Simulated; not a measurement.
`C[SiH](N)CS` + H–F → `C[SiH](F)CS` + NH₃  (ligand exchange at the Si–N bond)

Calculated with an electronic-structure code (gas phase, PBE0-D4/def2-TZVP geometries, no zero-point term in ΔE). CCSD(T)/CBS is the MP2 limit (def2-TZVPP, def2-QZVPP) plus CCSD(T) − MP2 in def2-TZVPP, frozen cores. This one scheme is used for every species. Functionals use def2-TZVPP. B3LYP here is the variant with VWN-RPA as its local correlation; programs differ in this. Each species was taken in one conformer, which may not be the lowest.

CCSD(T)/CBS gives -88.4 kJ/mol.

Problem. Another level gave -91.7 kJ/mol. Which?
A. CCSD/def2-TZVPP
B. B3LYP/def2-TZVPP
C. MP2/def2-TZVPP
D. B2PLYP/def2-TZVPP

Solution. A. CCSD/def2-TZVPP -91.7, MP2/def2-TZVPP -85.3, B2PLYP -96.5, B3LYP -100.9 kJ/mol.

Largest T1 diagnostic among the species: 0.011.

The D4 term adds +8.6 kJ/mol with B3LYP and +4.8 kJ/mol with PBE0; it sums over pairs of atoms, weighted by their polarisabilities, and B3LYP, whose exchange is more repulsive, gets the larger term. In def2-TZVPP, CCSD(T) changes the Hartree–Fock value by +19.2 kJ/mol (the triples alone add +2.7 kJ/mol) and MP2 changes it by +22.9 kJ/mol.

CCSD(T)/CBS has its own doubt, a few kJ/mol and more with outer-core shells, so smaller differences from it don't rank the levels.

Wall times of runs on species here (2 to 14 atoms): PBE0-D4/def2-TZVPP single point (4 runs), 0.15 to 4 s each; CCSD(T)/def2-TZVPP single point (4 runs), 0.25 s to 4.2 min each. They ran on 2 to 4 threads of various AMD EPYC, Arm Neoverse and Intel Xeon processors (where recorded). Some hosts were shared with other jobs. The program was a development build.
